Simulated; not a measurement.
All-electron atom: the astatine ion At5+ in [Hg].

Calculated with a radial shooting solver on a logarithmic mesh with Libxc functionals: scalar-relativistic Kohn-Sham, LDA (Slater exchange, Perdew-Wang correlation), spin-polarised, spherical densities, finite nucleus; Fermi nuclear charge, rms radius 5.5391 fm.

Energy parts (eV):
part                       energy
total                  -621583.09
kinetic                 709427.43
electron-nucleus      -1552869.47
Hartree                 232672.96
exchange-correlation    -10814.00

Orbitals (lengths in bohr, moments of r in powers of bohr; <r^-3> diverges for s and p1/2; r(90%) holds 90 % of the orbital's charge):
orbital  occ.  eigenvalue (eV)  r(90%)  <r^-3>   <1/r>
1s          2        -95839.77  0.0281       -   107.1
2s          2        -17423.68   0.100       -   25.19
2p          6        -14840.24  0.0961   34150   21.85
3s          2        -4293.007   0.244       -   9.329
3p          6        -3559.708   0.252    8029   8.369
3d         10        -2842.899   0.237   952.3   7.832
4s          2        -1052.609   0.521       -   4.039
4p          6        -812.2560   0.562    2019   3.612
4d         10        -543.9934   0.604   213.8   3.255
4f         14        -250.2930   0.657   45.06   2.884
5s          2        -241.5261    1.12       -   1.747
5p          6        -171.7267    1.28   415.0   1.505
5d         10         -93.9316    1.63   32.03   1.188
6s          2         -69.4545    2.50       -  0.7321

The highest occupied level is 6s at -69.455 eV. Summed over all electrons, <r^2> = 34.30 bohr^2, which gives a Langevin (diamagnetic) susceptibility term of -27.2 x 10^-6 cm^3/mol. The electron density at the nucleus is 3.791e+06 e/bohr^3 (large components only). The density falls to 0.001 e/bohr^3 at r = 3.11 bohr.

Run time: the calculation behind this took 0.21 s (wall time) on one thread (processor not recorded).
